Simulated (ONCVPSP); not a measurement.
Plane-wave convergence, ONCV potential for lead

```json
{"Element": "Pb (Z = 82)", "Generator": "ONCVPSP 4.0.1", "Type": "optimised norm-conserving Vanderbilt (ONCV)", "Functional": "LDA (Perdew-Wang 92)", "Relativity": "fully relativistic", "Frozen core": "[Kr] 4d10 4f14", "Valence charge": "22", "Reference configuration": "5s2 5p6 5d10 6s2 6p1.5 (charge +0.5)", "Partial waves": "5s+6s: rc 1.35 bohr, ncon 3, nbas 6, qcut 7.7 1/bohr, 2 projectors; 5p+6p: rc 1.75 bohr, ncon 4, nbas 7, qcut 8.5 1/bohr, 2 projectors; 5d: rc 1.65 bohr, ncon 4, nbas 9, qcut 8 1/bohr, 2 projectors, debl 2.5 Ha", "Local potential": "polynomial inside 1.10 bohr (lpopt 5, dvloc0 6 Ha)", "Core correction": "polynomial model core, fcfact 0.3"}
```

Open shells are filled in proportion to 2j + 1.

Task: For each optimised wave give the share of its norm inside rc, the residual kinetic energy above qcut (Ha) and the cutoffs (Ha) for errors of 10, 1, 0.1 and 0.01 mHa per electron.

Result:

```
               wave  norm inside rc  residual KE  10 mHa  1 mHa  0.1 mHa  0.01 mHa
                 5s           0.951      1.1e-04    19.3   25.0     31.2      85.9
                 6s           0.083      1.6e-04    18.3   25.4     31.7      70.4
           5p j=3/2           0.971      7.3e-08    14.4   18.1     21.3      23.8
           6p j=3/2           0.066      3.7e-07    10.6   14.2     17.5      28.7
           5p j=1/2           0.987      6.2e-08    18.1   22.7     26.7      30.1
           6p j=1/2           0.116      2.8e-07    13.7   18.4     22.0      25.1
           5d j=5/2           0.773      6.5e-06    19.3   24.2     28.0      31.3
d projector 2 j=5/2           0.069      3.9e-06    17.4   22.8     27.1      30.6
           5d j=3/2           0.803      1.2e-05    20.2   24.9     28.8      33.8
d projector 2 j=3/2           0.070      8.0e-06    18.3   23.7     28.2      31.6
```

The occupied waves need 25 Ha and 32 Ha for 1 and 0.1 mHa.

The ONCVPSP run behind this took 6.7 s on one thread (processor not recorded).
